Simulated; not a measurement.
Q: Og I, configuration [Rn] 5f14 6d10 7s2 7p6 (a chosen configuration; the ground configuration is not known). Calculated with a radial shooting solver on a logarithmic mesh with Libxc functionals: scalar-relativistic Kohn-Sham, PBE, spin-unpolarised, spherical densities, point nucleus. Some entries of the table are withheld. Estimate them.

| orbital | occ. | eigenvalue (hartree) | <r> (bohr) |
|---|---|---|---|
| 1s | 2 | -8307.749 | 0.008641 |
| 2s | 2 | -1742.681 | 0.03654 |
| 2p | 6 | -1231.830 | 0.03877 |
| 3s | 2 | -472.9521 | 0.09658 |
| 3p | 6 | -338.1765 | 0.1093 |
| 3d | 10 | -269.5910 | 0.1015 |
| 4s | 2 | (1) | 0.2063 |
| 4p | 6 | -96.02378 | 0.2386 |
| 4d | 10 | -70.00512 | 0.2470 |
| 4f | 14 | -46.96695 | 0.2331 |
| 5s | 2 | -38.61024 | 0.4035 |
| 5p | 6 | -24.06133 | 0.4782 |
| 5d | 10 | -14.37747 | 0.5354 |
| 6s | 2 | -8.32192 | 0.7954 |
| 5f | 14 | -5.67774 | 0.6114 |
| 6p | 6 | -4.10590 | (2) |
| 6d | 10 | -1.32117 | 1.301 |
| 7s | 2 | -1.05199 | 1.771 |
| 7p | 6 | -0.26053 | 2.701 |

A: 
(1) 4s eigenvalue (hartree): -139.3138
(2) 6p <r> (bohr): 1.001

Timing: the calculation behind this needed 0.23 s on one thread (processor not recorded).
